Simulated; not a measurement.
Values are calculated unless marked as measured or tabulated.
Ionisation of the actinium ion Ac62+, [Ar] 3d9, to Ac63+, [Ar] 3d8, under several functionals. Dirac Kohn-Sham, spin-unpolarised, spherical densities, point nucleus; open shells are shared between the two j in proportion to 2j + 1; a radial shooting solver on a logarithmic mesh with Libxc functionals.

XLYP: E(Ac62+) (hartree) -22332.4645; Exc (hartree) -301.0730; IE (eV) 7002.9; -e(HOMO) (eV) 6852.5; <r> HOMO (bohr) 0.1403; IE error (eV) +79.9
LDA (Slater exchange, VWN5 correlation): E(Ac62+) (hartree) -22315.9818; Exc (hartree) -284.4679; IE (eV) 7001.7; -e(HOMO) (eV) 6851.3; <r> HOMO (bohr) 0.1403; IE error (eV) +78.7
exchange-only B88: E(Ac62+) (hartree) -22329.8404; Exc (hartree) -298.4411; IE (eV) 7001.0; -e(HOMO) (eV) 6850.6; <r> HOMO (bohr) 0.1403; IE error (eV) +78.0
OLYP: E(Ac62+) (hartree) -22334.1813; Exc (hartree) -302.8515; IE (eV) 7010.8; -e(HOMO) (eV) 6860.4; <r> HOMO (bohr) 0.1402; IE error (eV) +87.8
revPBE: E(Ac62+) (hartree) -22330.6241; Exc (hartree) -299.2216; IE (eV) 7002.8; -e(HOMO) (eV) 6852.4; <r> HOMO (bohr) 0.1403; IE error (eV) +79.8
AM05: E(Ac62+) (hartree) -22317.5290; Exc (hartree) -286.0306; IE (eV) 7001.7; -e(HOMO) (eV) 6851.3; <r> HOMO (bohr) 0.1403; IE error (eV) +78.7
BLYP: E(Ac62+) (hartree) -22331.3632; Exc (hartree) -299.9645; IE (eV) 7002.7; -e(HOMO) (eV) 6852.3; <r> HOMO (bohr) 0.1403; IE error (eV) +79.7
exchange-only PBE: E(Ac62+) (hartree) -22328.2637; Exc (hartree) -296.8489; IE (eV) 7000.5; -e(HOMO) (eV) 6850.1; <r> HOMO (bohr) 0.1403; IE error (eV) +77.5

NIST Atomic Spectra Database: 6923 eV (theoretical). Closest: exchange-only PBE. The Delta-SCF values span 10.35 eV, the total energies 18.20 hartree. The highest occupied level is 3d5/2. Spin polarisation and multiplet splitting are left out, so open shells lie too high by an amount that depends on their filling. Sharing an open shell by 2j + 1 raises it above the true ground level by a part of the spin-orbit splitting, which enters the differences from NIST.

Beside tabulated values, note that spin-unpolarised runs miss the spin-polarisation part of the exchange energy of open shells.

Run times: 16 timed runs behind this needed 0.06 to 0.07 s of wall time each (median 0.07 s), on one thread (processor not recorded).
